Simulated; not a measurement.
Cu3+, configuration [Ar] 3d8. Calculated with a radial shooting solver on a logarithmic mesh with Libxc functionals: scalar-relativistic Kohn-Sham, RPBE, spin-unpolarised, spherical densities, finite nucleus; Fermi nuclear charge, rms radius 3.8823 fm.

X-ray form factor f0, the Fourier transform of the density (f0(0) = 26):

sin(theta)/lambda (1/angstrom),f0 (electrons)
0.05,25.765
0.1,25.084
0.15,24.027
0.2,22.692
0.25,21.183
0.3,19.598
0.4,16.493
0.5,13.777
0.6,11.594
0.8,8.716
1,7.183
1.25,6.104
1.5,5.302
2,3.854

The calculation behind this took 0.08 s (wall time) on one thread (processor not recorded).
